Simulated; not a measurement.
CH₄ClNOSi₂, SMILES Cl[Si@H]1N=CO[SiH2]1.

Geometry optimised at PBE-D3(BJ)/def2-SVP. The structure was generated by enumeration; whether it is a known compound was not checked.

Two levels are set side by side: PBE/def2-SVPD and ωB97X-V/def2-SVPD. Energy differences of separate SCF runs at the same geometry; the states with an electron removed or added have multiplicity 2 and 2. Differences are taken from unrounded values.

| quantity | ωB97X-V |
|---|---|
| vertical ionisation energy (eV) | 9.68 |
| vertical singlet–triplet gap (eV) | 4.71 |

What does PBE give, and how far is it from ωB97X-V? (An estimate is asked for; the answer gives what the named calculation found.)


```tsv
quantity	PBE	PBE minus ωB97X-V
vertical ionisation energy (eV)	9.21	-0.47
vertical singlet–triplet gap (eV)	4.16	-0.54
```
